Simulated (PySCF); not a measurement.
Compound: C5H9NO2.
SMILES with atom numbers: `[O:1]=[N+:2]([O-:3])[CH:4]1[CH2:5][CH2:6][CH2:7][CH2:8]1` (hydrogens: H9 on C4; H10, H11 on C5; H12, H13 on C6; H14, H15 on C7; H16, H17 on C8)

Cartesian coordinates in Å at the PBE0-D3(BJ)/def2-SVP level; atoms count from 1:
```
atom  x, y, z in Å
O1     1.6790    0.9794   -1.3596
N2     1.9885    0.3125   -0.3974
O3     3.1064   -0.0663   -0.1399
C4     0.8894   -0.1330    0.5320
C5     0.0801   -1.2344   -0.1714
C6    -1.0826   -0.4943   -0.8238
C7    -1.4546    0.5420    0.2337
C8    -0.1066    1.0047    0.8109
H9     1.4295   -0.4963    1.4128
H10   -0.2949   -1.9183    0.6073
H11    0.6943   -1.8344   -0.8590
H12   -0.7360    0.0058   -1.7411
H13   -1.9143   -1.1618   -1.0938
H14   -2.0470    1.3771   -0.1672
H15   -2.0606    0.0661    1.0225
H16   -0.1587    1.2234    1.8867
H17    0.2405    1.9165    0.3056
```

Jobs on this species (17 atoms, 62 electrons) with PySCF (density fitting). Hardware of each: one thread of an Intel Xeon Platinum 8488C (shared host). Times come from a shared host and carry two figures at best. Peak memory is the resident size of the whole Python process, interpreter and libraries included.

```json
{"level and settings": "B97-D/pcSseg-1", "work": "shieldings, ring-centre shieldings", "basis functions": "181", "SCF cycles": "?", "wall time": "?", "peak memory": "?"}
{"level and settings": "PBE/pcSseg-1", "work": "shieldings, ring-centre shieldings", "basis functions": "181", "SCF cycles": "?", "wall time": "?", "peak memory": "?"}
{"level and settings": "PBE0-D3(BJ)/def2-SVP, grid level 1", "work": "geometry optimisation from a GFN2-xTB start shaken at random", "basis functions": "157", "SCF cycles": "56", "wall time": "83 s", "peak memory": "0.73 GiB"}
{"level and settings": "PBE0/6-31G*", "work": "shieldings, ring-centre shieldings, charges and field gradients", "basis functions": "130", "SCF cycles": "15", "wall time": "18 s", "peak memory": "0.80 GiB"}
{"level and settings": "PBE0/STO-3G", "work": "shieldings, ring-centre shieldings, charges and field gradients", "basis functions": "49", "SCF cycles": "13", "wall time": "5.8 s", "peak memory": "0.45 GiB"}
{"level and settings": "PBE0/6-31G", "work": "shieldings, ring-centre shieldings, charges and field gradients", "basis functions": "90", "SCF cycles": "14", "wall time": "12 s", "peak memory": "0.64 GiB"}
{"level and settings": "PBE0/6-311+G(2d,p)", "work": "shieldings, ring-centre shieldings, charges and field gradients", "basis functions": "270", "SCF cycles": "15", "wall time": "55 s", "peak memory": "1.2 GiB"}
```

**Question.** Fill in the missing figures.

**Answer.** 
- B97-D/pcSseg-1; shieldings, ring-centre shieldings: 39 s, 1.0 GiB, 16 SCF cycles
- PBE/pcSseg-1; shieldings, ring-centre shieldings: 37 s, 0.97 GiB, 16 SCF cycles

**Question.** What do all jobs in the table cost together?

**Answer.** About 4.2 min; the longest takes about 33 % of that, and about 14 times as long as the shortest.
